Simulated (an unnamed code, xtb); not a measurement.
One start relaxed at several levels (xtb for GFN2-xTB, else the unnamed code in def2-TZVP; correlated levels with the program's default frozen cores; the unnamed code runs restricted): [GeH(SiH3)2]+, start shape: T-shaped, trans H/Si.

```xyz
10

Ge     0.3550    -0.1936     1.4144
H      0.8439     0.8427     2.5052
Si    -0.3929    -1.7790    -0.2543
H     -0.6192    -1.0762    -1.5370
H      0.6385    -2.8239    -0.4404
H     -1.6561    -2.4076     0.1925
Si     0.2273     1.5869    -0.2199
H      0.6323     2.8641     0.4085
H      1.1329     1.2852    -1.3509
H     -1.1617     1.7015    -0.7180
```
Charge +1, spin multiplicity 1.

MP2 started from a stationary point reached with PBE-D3(BJ)/def2-TZVP. The start has about Cs symmetry, which a relaxation tends to keep; saddle points are then followed down their imaginary modes, and whether a run stops on one can hang on numerical noise. Bonds are judged by distance (1.2 times the sum of covalent radii, 1.32 for bridging hydrogen, 1.5 where pieces are held stiffly; atoms across a flat four-ring of two O, N, S or halogen bridges, and doubly bridged s-block atoms, are not joined).

```
level                                                       first stationary point  lowering from it (kcal/mol)                    final structure  point group  Ge–Si bonds (Å)  Ge–H bonds (Å)  Si–H bonds (Å)  lowest mode (cm⁻¹)  rough cost (core-s, shared machine)
----------  ----------------------------------------------------------------------  ---------------------------  ---------------------------------  -----------  ---------------  --------------  --------------  ------------------  -----------------------------------
GFN2-xTB                                                                   minimum                          0.0  same bonds, T-shaped, trans Si/Si           C1            2.492           1.581  1.467 to 1.468                  39                                    -
PBE-D3(BJ)  first-order saddle, 65i cm⁻¹ (modes below 40i cm⁻¹ are taken as noise)                          0.2        same bonds, trigonal planar           C2            2.413           1.556  1.485 to 1.497                  33                                  300
MP2                                                   first-order saddle, 53i cm⁻¹                          0.1        same bonds, trigonal planar           C2            2.414           1.532  1.468 to 1.474                  24      1000 (from a pre-relaxed start)
```
